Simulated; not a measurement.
Rg I, configuration [Rn] 5f14 6d10 7s1 (a chosen configuration; the ground configuration is not known). All-electron calculation, scalar-relativistic Kohn-Sham, PBEsol, spin-unpolarised, spherical densities, finite nucleus; Fermi nuclear charge, rms radius 6.05 fm (estimated from 0.836 A^(1/3) + 0.57 fm). Program: a radial shooting solver on a logarithmic mesh with Libxc functionals.

Unscreened Slater integrals over Kohn-Sham orbitals (eV).

integral     value
F0(6d,6d)   13.325
F2(6d,6d)   6.9002
F4(6d,6d)   4.5573
F0(6d,7s)   10.828
G2(6d,7s)   3.9059
F0(6d,6p)   15.736
F2(6d,6p)   7.4336
G1(6d,6p)   8.1727
G3(6d,6p)   5.1237
F0(6d,5f)   17.043
F2(6d,5f)   4.7984
F4(6d,5f)   2.3393
G1(6d,5f)   1.5870
G3(6d,5f)   1.4230
G5(6d,5f)   1.1473
F0(7s,7s)   9.5843
F0(7s,6p)   11.815
G1(7s,6p)   1.2566
F0(7s,5f)   12.347
G3(7s,5f)  0.46734
F0(6p,6p)   20.426
F2(6p,6p)   11.179
F0(6p,5f)   23.984
F2(6p,5f)   9.6878
G2(6p,5f)   4.6716
G4(6p,5f)   3.7241
F0(5f,5f)   33.631
F2(5f,5f)   17.142
F4(5f,5f)   11.433
F6(5f,5f)   8.4994

Time and hardware: the run behind this took 0.18 s (wall time) on one thread (processor not recorded).
